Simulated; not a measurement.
Neutral indium, 49 electrons, occupied as [Kr] 4d10 5s2 5p1.

Method: Dirac Kohn-Sham, PBE, spin-unpolarised, spherical densities, point nucleus; open shells are shared between the two j in proportion to 2j + 1; computed with a radial shooting solver on a logarithmic mesh with Libxc functionals.

Energy parts (hartree):
part                        energy
total                  -5883.21451
kinetic                 6182.06607
electron-nucleus      -14277.31524
Hartree                 2371.95410
exchange-correlation    -159.91944

Orbitals (lengths in bohr, moments of r in powers of bohr):
orbital      occ.  eigenvalue (hartree)      <r>      <r^4>
1s1/2           2             -1019.308  0.02971  3.717e-06
2s1/2           2             -152.5761   0.1281  0.0006501
2p1/2           2             -142.2809   0.1085  0.0004205
2p3/2           4             -134.5313   0.1137  0.0004910
3s1/2           2             -28.95414   0.3483    0.02951
3p1/2           2             -24.80061   0.3394    0.02884
3p3/2           4             -23.40081   0.3505    0.03258
3d3/2           4             -16.05739   0.3223    0.02837
3d5/2           6             -15.77062   0.3258    0.02948
4s1/2           2              -4.39425   0.8481     0.9940
4p1/2           2              -3.03830   0.9013      1.352
4p3/2           4              -2.79400   0.9317      1.550
4d3/2           4              -0.70302    1.173      5.359
4d5/2           6              -0.67144    1.190      5.724
5s1/2           2              -0.30161    2.610      102.2
5p1/2    0.333333              -0.10017    3.616      458.5
5p3/2    0.666667              -0.08919    3.806      565.6

The highest occupied level is 5p3/2 at -2.427 eV. For comparison, the ionisation energy in NIST's Atomic Spectra Database is 5.786 eV (measured). In exact Kohn-Sham theory the highest level is minus the ionisation energy, but local and semilocal functionals leave it too shallow, through self-interaction and a potential that decays too fast; potentials with the right tail come closer. Summed over all electrons, <r^2> = 59.15 bohr^2, which gives a Langevin (diamagnetic) susceptibility term of -46.8 x 10^-6 cm^3/mol. The density falls to 0.001 e/bohr^3 at r = 4.63 bohr.

Beside tabulated values, note that spin-unpolarised runs miss the spin-polarisation part of the exchange energy of open shells.

Timing: the calculation behind this took 0.12 s of wall time on one thread (processor not recorded).
